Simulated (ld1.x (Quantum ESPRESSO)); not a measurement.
## strontium (Sr): RRKJ pseudisation with LDA (PZ), scalar-relativistic reference atom.

The input file (ld1.x (Quantum ESPRESSO) 7.5):

```
&input
   title='Sr', zed=38., rel=1, dft='PZ', iswitch=3,
   config='[Kr] 4d0 5s2 5p0',
   nld=3, rlderiv=4.20, eminld=-5.0, emaxld=5.0, deld=0.02
 /
 &inputp
   pseudotype=2, tm=.false., rho0=0.01, lloc=0,
   nlcc=.true., rcore=1.75,
   file_pseudopw='Sr.UPF', file_wfcaegen='ae.wfc', file_wfcncgen='nc.wfc', file_beta='beta', file_chi='chi'
 /
3
4P  2  1   6.00   0.00  2.10  2.10  0.0
4D  3  2   0.00   0.00  3.85  3.85  0.0
4S  1  0   2.00   0.00  2.15  2.15  0.0
 &test
   configts(1)='4s2 4p6 4d0 5s2 5p0'
 /
```

Command:

```bash
ld1.x < Sr.in > Sr.out
```

Output (shortened: banner, matrices, multipoles, cross overlaps and the repeated all-electron block are left out):

```
Program LD1 v.7.5
     --------------------------- All-electron run ----------------------------

     Sr
     scalar relativistic calculation

     atomic number is 38.00
     dft =PZ   lsd =0 sic =0 latt =0  beta=0.20 tr2=1.0E-14
     Exchange-correlation= PZ
                           (   1   1   0   0   0   0   0)
     mesh =1221 r(mesh) = 100.72700 a.u. xmin = -7.00 dx = 0.01250
     1 Ry =  13.60569312 eV, c = 137.03599908

     n l     nl                  e(Ry)          e(Ha)          e(eV)
     1 0     1S 1( 2.00)     -1169.5780      -584.7890    -15912.9200
     2 0     2S 1( 2.00)      -158.4010       -79.2005     -2155.1551
     2 1     2P 1( 6.00)      -140.8703       -70.4352     -1916.6387
     3 0     3S 1( 2.00)       -24.4531       -12.2266      -332.7019
     3 1     3P 1( 6.00)       -18.7969        -9.3984      -255.7447
     4 0     4S 1( 2.00)        -3.0069        -1.5034       -40.9107
     4 1     4P 1( 6.00)        -1.6798        -0.8399       -22.8544
     3 2     3D 1(10.00)        -9.4247        -4.7124      -128.2301
     4 2     4D 1( 0.00)        -0.1033        -0.0516        -1.4052
     5 0     5S 1( 2.00)        -0.2679        -0.1340        -3.6456
     5 1     5P 1( 0.00)        -0.0970        -0.0485        -1.3204

     final scf error:  7.5E-15 reached in  29 iterations

     Etot =   -6351.628563 Ry,   -3175.814281 Ha,  -86418.309059 eV

     Ekin =    6511.440608 Ry,    3255.720304 Ha,   88592.662697 eV
     Encl =  -15304.397763 Ry,   -7652.198882 Ha, -208226.939399 eV
     Eh   =    2643.716576 Ry,    1321.858288 Ha,   35969.596440 eV
     Exc  =    -202.387984 Ry,    -101.193992 Ha,   -2753.628797 eV

     normalization and overlap integrals

     s(1S/1S) =  1.000000  <r> =   0.0392  <r2> =    0.0021  r(max) =   0.0257
     s(2S/2S) =  1.000000  <r> =   0.1727  <r2> =    0.0352  r(max) =   0.1459
     s(2P/2P) =  1.000000  <r> =   0.1505  <r2> =    0.0277  r(max) =   0.1165
     s(3S/3S) =  1.000000  <r> =   0.4931  <r2> =    0.2792  r(max) =   0.4382
     s(3P/3P) =  1.000000  <r> =   0.4992  <r2> =    0.2911  r(max) =   0.4328
     s(4S/4S) =  1.000000  <r> =   1.3557  <r2> =    2.0925  r(max) =   1.1911
     s(4P/4P) =  1.000000  <r> =   1.5695  <r2> =    2.8460  r(max) =   1.3164
     s(3D/3D) =  1.000000  <r> =   0.4986  <r2> =    0.3033  r(max) =   0.3772
     s(4D/4D) =  1.000000  <r> =   3.4567  <r2> =   15.4589  r(max) =   2.1434
     s(5S/5S) =  1.000000  <r> =   4.2710  <r2> =   20.8157  r(max) =   3.6234
     s(5P/5P) =  1.000000  <r> =   5.8398  <r2> =   39.2658  r(max) =   4.8303

     ------------------------ End of All-electron run ------------------------

     --------------------- Generating NC pseudopotential ---------------------

      Generating local pot.: lloc=0, matching radius rcloc =   2.1500

      Computing core charge for nlcc:

       r > 1.75 : true rho core
       r < 1.75 : rho core = a sin(br)/r    a=   0.03  b=   1.29

      Integrated core pseudo-charge :   1.96

      Wfc   4P  rcut= 2.091  Estimated cut-off energy=       41.37 Ry
      This function has    0 nodes for 0 < r <    2.091

      Wfc   4D  rcut= 3.809  Estimated cut-off energy=       16.04 Ry
      This function has    0 nodes for 0 < r <    3.809

     ------------------- End of pseudopotential generation -------------------

     Computing logarithmic derivative in   4.18365
     Message from routine compute phi:
     negative determinant

      ld=  -0.161492 f2ae -0.074620 faenor  0.564468
     Computing logarithmic derivative in   4.18365
     Computing the partial wave expansion
       no projector for channel:   0
     R is outside the sphere for l=    1 j= 0.00
     R is outside the sphere for l=    2 j= 0.00

     ---------------------- Testing the pseudopotential ----------------------

     Sr
     scalar relativistic calculation

     atomic number is 38.00   valence charge is 10.00
     dft =PZ   lsd =0 sic =0 latt =0  beta=0.20 tr2=1.0E-14
     mesh =1221 r(mesh) = 100.72700 xmin = -7.00 dx = 0.01250

     n l     nl             e AE (Ry)        e PS (Ry)    De AE-PS (Ry)
     1 0     4S   1( 2.00)       -3.00688       -3.00688       -0.00000
     2 1     4P   1( 6.00)       -1.67977       -1.67977        0.00000
     3 2     4D   1( 0.00)       -0.10328       -0.10328        0.00000
     2 0     5S   1( 2.00)       -0.26795       -0.31035        0.04240  !
     3 1     5P   1( 0.00)       -0.09705       -0.10433        0.00728  !

     eps = 4.1E-15  iter = 31

     Etot =   -6351.628563 Ry,   -3175.814281 Ha,  -86418.309059 eV
     Etotps =   -63.603712 Ry,     -31.801856 Ha,    -865.372584 eV

     Ekin =      17.292526 Ry,       8.646263 Ha,     235.276801 eV
     Encl =    -119.351388 Ry,     -59.675694 Ha,   -1623.858354 eV
     Ehrt =      48.837389 Ry,      24.418695 Ha,     664.466531 eV
     Ecxc =      -9.098821 Ry,      -4.549411 Ha,    -123.795768 eV
     (Ecc =      -0.469773 Ry,      -0.234886 Ha,      -6.391587 eV)
     Epseu=      -1.283418 Ry,      -0.641709 Ha,     -17.461795 eV

     ---------------------- End of pseudopotential test ----------------------
```

The potential misses its own reference levels by up to 0.6 eV. ld1.x takes every shell without a wave as core, so the model core holds the 5s electrons as well and exchange and correlation see them twice. This cancels in the reference configuration, but the file is broken for other ones, and its errors say nothing about a proper core correction.

Generation and configuration tests took about 1.6 s on one core of a shared server CPU.

Transferability test of the new file with ld1.x, input:

```
&input
   title='Sr', zed=38., rel=1, dft='PZ', iswitch=2,
   config='[Kr] 4d0 5s2 5p0'
 /
 &test
   file_pseudo='Sr.UPF', nconf=10,
   configts(1)='4s2 4p6 4d0 5s2 5p0',
   configts(2)='4s2 4p6 4d0 5s1 5p0',
   configts(3)='4s2 4p6 4d0 5s0 5p0',
   configts(4)='4s2 4p6 4d0 5s1.5 5p0',
   configts(5)='4s2 4p6 4d1 5s1 5p0',
   configts(6)='4s2 4p6 4d0.5 5s1.5 5p0',
   configts(7)='4s2 4p6 4d0 5s1 5p1',
   configts(8)='4s2 4p6 4d1 5s0 5p0',
   configts(9)='4s2 4p6 4d0 5s1 5p0', lsdts(9)=1,
   configts(10)='4s2 4p6 4d0 5s1.5 5p0', lsdts(10)=1
 /
```

```bash
ld1.x < Sr.test.in > Sr.test.out
```

Pseudopotential blocks of its output, shortened (energy terms left out; the distinct warnings before each block abridged to one line each):

```
     ---------------------- Testing the pseudopotential ----------------------

     n l     nl             e AE (Ry)        e PS (Ry)    De AE-PS (Ry)
     1 0     4S   1( 2.00)       -3.00688       -3.00688       -0.00000
     2 1     4P   1( 6.00)       -1.67977       -1.67977        0.00000
     3 2     4D   1( 0.00)       -0.10328       -0.10328        0.00000
     2 0     5S   1( 2.00)       -0.26795       -0.31035        0.04240  !
     3 1     5P   1( 0.00)       -0.09705       -0.10433        0.00728  !

     eps = 2.2E-15  iter = 21

     Etot =   -6351.628563 Ry,   -3175.814281 Ha,  -86418.309059 eV
     Etotps =   -63.603712 Ry,     -31.801856 Ha,    -865.372586 eV

     ---------------------- End of pseudopotential test ----------------------

          ---------------------- Testing the pseudopotential ----------------------

     n l     nl             e AE (Ry)        e PS (Ry)    De AE-PS (Ry)
     1 0     4S   1( 2.00)       -3.47808       -3.52992        0.05184  !
     2 1     4P   1( 6.00)       -2.14742       -2.19593        0.04851  !
     3 2     4D   1( 0.00)       -0.51418       -0.55335        0.03917  !
     2 0     5S   1( 1.00)       -0.63115       -0.73133        0.10018  !
     3 1     5P   1( 0.00)       -0.40844       -0.46289        0.05444  !

     eps = 8.8E-15  iter = 22

     Etot =   -6351.182909 Ry,   -3175.591455 Ha,  -86412.245632 eV
     Etotps =   -63.088548 Ry,     -31.544274 Ha,    -858.363421 eV
     dEtot_ae =       0.445654 Ry
     dEtot_ps =       0.515164 Ry,   Delta E=      -0.069510 Ry

     ---------------------- End of pseudopotential test ----------------------

          Warning: n=3, l=2 expected 0 nodes, found 1
     ---------------------- Testing the pseudopotential ----------------------

     n l     nl             e AE (Ry)        e PS (Ry)    De AE-PS (Ry)
     1 0     4S   1( 2.00)       -4.03178       -4.14869        0.11691  !
     2 1     4P   1( 6.00)       -2.69398       -2.80231        0.10833  !
     3 2     4D   1( 0.00)       -0.98484       -1.08196        0.09713  !
     2 0     5S   1( 0.00)       -0.99654       -1.21281        0.21627  !
     3 1     5P   1( 0.00)       -0.71099       -0.88536        0.17437  !

     eps = 2.3E-15  iter = 11

     Etot =   -6350.361125 Ry,   -3175.180562 Ha,  -86401.064681 eV
     Etotps =   -62.120969 Ry,     -31.060484 Ha,    -845.198840 eV
     dEtot_ae =       1.267438 Ry
     dEtot_ps =       1.482743 Ry,   Delta E=      -0.215304 Ry

     ---------------------- End of pseudopotential test ----------------------

          ---------------------- Testing the pseudopotential ----------------------

     n l     nl             e AE (Ry)        e PS (Ry)    De AE-PS (Ry)
     1 0     4S   1( 2.00)       -3.23068       -3.25535        0.02467  !
     2 1     4P   1( 6.00)       -1.90216       -1.92543        0.02327  !
     3 2     4D   1( 0.00)       -0.29834       -0.31687        0.01853  !
     2 0     5S   1( 1.50)       -0.44374       -0.51234        0.06859  !
     3 1     5P   1( 0.00)       -0.24635       -0.27427        0.02792  !

     eps = 8.4E-15  iter = 21

     Etot =   -6351.451231 Ry,   -3175.725616 Ha,  -86415.896340 eV
     Etotps =   -63.398804 Ry,     -31.699402 Ha,    -862.584677 eV
     dEtot_ae =       0.177332 Ry
     dEtot_ps =       0.204907 Ry,   Delta E=      -0.027576 Ry

     ---------------------- End of pseudopotential test ----------------------

          ---------------------- Testing the pseudopotential ----------------------

     n l     nl             e AE (Ry)        e PS (Ry)    De AE-PS (Ry)
     1 0     4S   1( 2.00)       -2.93247       -2.97406        0.04159  !
     2 1     4P   1( 6.00)       -1.61104       -1.64499        0.03395  !
     3 2     4D   1( 1.00)       -0.07392       -0.08784        0.01392  !
     2 0     5S   1( 1.00)       -0.25111       -0.30172        0.05061  !
     3 1     5P   1( 0.00)       -0.09289       -0.10406        0.01118  !

     eps = 4.2E-15  iter = 19

     Etot =   -6351.456599 Ry,   -3175.728300 Ha,  -86415.969374 eV
     Etotps =   -63.392895 Ry,     -31.696448 Ha,    -862.504280 eV
     dEtot_ae =       0.171964 Ry
     dEtot_ps =       0.210817 Ry,   Delta E=      -0.038853 Ry

     ---------------------- End of pseudopotential test ----------------------

          ---------------------- Testing the pseudopotential ----------------------

     n l     nl             e AE (Ry)        e PS (Ry)    De AE-PS (Ry)
     1 0     4S   1( 2.00)       -2.96208       -2.98726        0.02519  !
     2 1     4P   1( 6.00)       -1.63821       -1.65922        0.02101  !
     3 2     4D   1( 0.50)       -0.08403       -0.09346        0.00943  !
     2 0     5S   1( 1.50)       -0.25668       -0.30445        0.04777  !
     3 1     5P   1( 0.00)       -0.09293       -0.10318        0.01025  !

     eps = 5.3E-16  iter = 20

     Etot =   -6351.544122 Ry,   -3175.772061 Ha,  -86417.160184 eV
     Etotps =   -63.499148 Ry,     -31.749574 Ha,    -863.949923 eV
     dEtot_ae =       0.084441 Ry
     dEtot_ps =       0.104564 Ry,   Delta E=      -0.020123 Ry

     ---------------------- End of pseudopotential test ----------------------

          ---------------------- Testing the pseudopotential ----------------------

     n l     nl             e AE (Ry)        e PS (Ry)    De AE-PS (Ry)
     1 0     4S   1( 2.00)       -3.10485       -3.12356        0.01871  !
     2 1     4P   1( 6.00)       -1.77560       -1.79180        0.01620  !
     3 2     4D   1( 0.00)       -0.17097       -0.17837        0.00740  !
     2 0     5S   1( 1.00)       -0.31861       -0.37339        0.05478  !
     3 1     5P   1( 1.00)       -0.13750       -0.14672        0.00922  !

     eps = 5.0E-15  iter = 19

     Etot =   -6351.452820 Ry,   -3175.726410 Ha,  -86415.917948 eV
     Etotps =   -63.387431 Ry,     -31.693715 Ha,    -862.429928 eV
     dEtot_ae =       0.175743 Ry
     dEtot_ps =       0.216281 Ry,   Delta E=      -0.040538 Ry

     ---------------------- End of pseudopotential test ----------------------

          ---------------------- Testing the pseudopotential ----------------------

     n l     nl             e AE (Ry)        e PS (Ry)    De AE-PS (Ry)
     1 0     4S   1( 2.00)       -3.32868       -3.45124        0.12256  !
     2 1     4P   1( 6.00)       -2.00736       -2.11600        0.10863  !
     3 2     4D   1( 1.00)       -0.42251       -0.50042        0.07791  !
     2 0     5S   1( 0.00)       -0.56747       -0.69498        0.12751  !
     3 1     5P   1( 0.00)       -0.35955       -0.44018        0.08063  !

     eps = 1.2E-15  iter = 21

     Etot =   -6351.050813 Ry,   -3175.525407 Ha,  -86410.448371 eV
     Etotps =   -62.901930 Ry,     -31.450965 Ha,    -855.824359 eV
     dEtot_ae =       0.577750 Ry
     dEtot_ps =       0.701782 Ry,   Delta E=      -0.124032 Ry

     ---------------------- End of pseudopotential test ----------------------

          ---------------------- Testing the pseudopotential ----------------------

     n l     nl             e AE (Ry)        e PS (Ry)    De AE-PS (Ry)
     1 0     4S   1( 1.00)       -3.47818       -3.53509        0.05691  !
     2 1     4P   1( 3.00)       -2.14902       -2.20000        0.05098  !
     3 2     4D   1( 0.00)       -0.52723       -0.56441        0.03717  !
     2 0     5S   1( 1.00)       -0.65143       -0.74595        0.09452  !
     3 1     5P   1( 0.00)       -0.42519       -0.47347        0.04828  !
     1 0     4S   2( 1.00)       -3.47273       -3.51984        0.04711  !
     2 1     4P   2( 3.00)       -2.14042       -2.18717        0.04674  !
     3 2     4D   2( 0.00)       -0.48981       -0.53777        0.04796  !
     2 0     5S   2( 0.00)       -0.59171       -0.71217        0.12046  !
     3 1     5P   2( 0.00)       -0.37152       -0.44905        0.07753  !

     eps = 6.9E-15  iter = 21

     Etot =   -6351.195904 Ry,   -3175.597952 Ha,  -86412.422434 eV
     Etotps =   -63.096942 Ry,     -31.548471 Ha,    -858.477626 eV
     dEtot_ae =       0.432659 Ry
     dEtot_ps =       0.506770 Ry,   Delta E=      -0.074111 Ry

     ---------------------- End of pseudopotential test ----------------------

          ---------------------- Testing the pseudopotential ----------------------

     n l     nl             e AE (Ry)        e PS (Ry)    De AE-PS (Ry)
     1 0     4S   1( 1.00)       -3.23127       -3.25814        0.02686  !
     2 1     4P   1( 3.00)       -1.90337       -1.92772        0.02434  !
     3 2     4D   1( 0.00)       -0.30462       -0.32226        0.01764  !
     2 0     5S   1( 1.00)       -0.45266       -0.51919        0.06653  !
     3 1     5P   1( 0.00)       -0.25329       -0.27900        0.02571  !
     1 0     4S   2( 1.00)       -3.22888       -3.25143        0.02255  !
     2 1     4P   2( 3.00)       -1.89974       -1.92206        0.02232  !
     3 2     4D   2( 0.00)       -0.29049       -0.31050        0.02001  !
     2 0     5S   2( 0.50)       -0.43291       -0.50452        0.07161  !
     3 1     5P   2( 0.00)       -0.23782       -0.26891        0.03108  !

     eps = 3.1E-15  iter = 14

     Etot =   -6351.453683 Ry,   -3175.726842 Ha,  -86415.929696 eV
     Etotps =   -63.400634 Ry,     -31.700317 Ha,    -862.609572 eV
     dEtot_ae =       0.174880 Ry
     dEtot_ps =       0.203078 Ry,   Delta E=      -0.028198 Ry

     ---------------------- End of pseudopotential test ----------------------
```
